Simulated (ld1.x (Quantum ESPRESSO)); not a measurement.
## Configuration tests for ruthenium (TM)

Ru, norm-conserving Troullier–Martins (Kleinman–Bylander form), made with ld1.x (Quantum ESPRESSO) 7.5 (PBE, scalar-relativistic). Core [Ar] 3d10, reference 4s2 4p6 4d7 5s1 5p0. Waves: 4s (bound): rc 1.15 bohr; 4d (bound): rc 2.05 bohr; 4p (bound): rc 1.50 bohr. Local part: the p channel. Core correction: none.

Occupied shells without a wave of their own: 5s. They enter only through the test configuration that unscreens the potential.

Energies are relative to the spin-unpolarised reference configuration 4s2 4p6 4d7 5s1 5p0; without spin polarisation the order of configurations can differ from experiment.

```json
{"valence configuration": "4s2 4p6 4d7 5s0 5p0", "charge": "+1", "ΔE all-electron (eV)": "7.292", "error AE − PS (meV)": "-148"}
{"valence configuration": "4s2 4p6 4d6 5s0 5p0", "charge": "+2", "ΔE all-electron (eV)": "25.479", "error AE − PS (meV)": "-221"}
{"valence configuration": "4s2 4p6 4d5 5s0 5p0", "charge": "+3", "ΔE all-electron (eV)": "56.101", "error AE − PS (meV)": "-292"}
{"valence configuration": "4s2 4p6 4d7 5s0 5p1", "charge": "0", "ΔE all-electron (eV)": "3.461", "error AE − PS (meV)": "-78"}
{"valence configuration": "4s2 4p6 4d6 5s2 5p0", "charge": "0", "ΔE all-electron (eV)": "1.701", "error AE − PS (meV)": "+140"}
{"valence configuration": "4s2 4p6 4d7.5 5s0.5 5p0", "charge": "0", "ΔE all-electron (eV)": "-0.317", "error AE − PS (meV)": "-50"}
{"valence configuration": "4s1 4p6 4d7 5s1 5p0", "charge": "+1", "ΔE all-electron (eV)": "82.690", "error AE − PS (meV)": "-56"}
```

The 5s level has no wave, so the channel is fitted at the deeper level alone: the likely source of the large errors.

The run behind this took 2.2 s of wall time on one thread (processor not recorded).
